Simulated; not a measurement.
Reactions of CH$_{4}$AlI (`[CH3][AlH][I]`).

Gas-phase electronic energies from the program, PBE0-D4/def2-TZVP geometries. CCSD(T)/CBS is the MP2 limit (def2-TZVPP, def2-QZVPP) plus CCSD(T) − MP2 in def2-TZVPP, frozen cores. This one scheme is used for every species, atoms too. Functionals use def2-TZVPP. B3LYP here is the variant with VWN-RPA as its local correlation; programs differ in this. No spin–orbit coupling; open shells (•) take unrestricted orbitals. Spin–orbit coupling would lower the free atoms: a little for Al, C; strongly for I. Elements past krypton have def2 core potentials. Bonds to Ga, I are less sure, by a few kJ/mol each and by 10 to 20 or more in all where they break to atoms, as the def2 sets lack core-valence functions. Scalar relativity is left out up to krypton. Each species was taken in one conformer, which may not be the lowest.

```csv
reaction,B3LYP-D4 (kcal/mol),MP2/CBS(def2) (kcal/mol),CCSD/CBS(def2) (kcal/mol),ωB97X-V (kcal/mol)
`[CH3][AlH][I]` + H₂S → `[CH3][AlH][SH]` + HI,8.7,11.3,10.3,9.2
`[CH3][AlH][I]` + `[CH3][Ga]([F])[I]` → `[CH3][Al]([I])[I]` + `[CH3][GaH][F]`,-4.6,-6.6,-5.6,-4.9
`[CH3][AlH][I]` + `CF` → `F[CH2][AlH][I]` + CH₄,4.6,6.3,5.9,5.3
`[CH3][AlH][I]` + `OC1NCS1` → `CN1CSC1O` + `[AlH2][I]`,9.3,10.1,10.0,8.8
`[CH3][AlH][I]` + H₂O → `[OH][AlH][I]` + CH₄,-35.2,-34.3,-33.9,-34.4
`[CH3][AlH][I]` → `[AlH2][I]` + `[CH2]` (triplet),113.9,119.6,113.1,117.7
`[CH3][AlH][I]` + HCl → `[CH3][AlH][Cl]` + HI,-3.4,-0.7,-2.0,-3.1
`[CH3][AlH][I]` + `CCOCC` → `CC[O][AlH][I]` + `CCC`,-39.6,-41.7,-40.4,-38.7
`[CH3][AlH][I]` → Al• + C• + 4 H• + I•,521.5,532.5,521.2,525.0
`[CH3][AlH][I]` + H₂ → `[CH3][AlH2]` + HI,33.9,39.4,35.1,33.8
```

(1) Give the CCSD(T)/CBS values in the same order. (An estimate is asked.)

Largest T1 diagnostic: 0.018, for Al•.

## Answers

(1) The program gave: 10.0, -5.8, 5.7, 9.8, -33.7, 115.9, -1.7, -40.1, 527.4, 36.0 kcal/mol.

Wall times of runs on species here (2 to 15 atoms): PBE0-D4/def2-TZVPP single point (23 runs), 0.05 to 4.5 s each on 2 to 4 threads, plus one NVIDIA H100 GPU for one of the runs; PBE0-D4/def2-TZVP vibrational analysis (21 runs), 0.15 s to 2.4 min each on 2 to 4 threads. They ran on various AMD EPYC, Arm Neoverse and Intel Xeon processors (where recorded). Some hosts and some GPUs were shared, and the program was a development build.
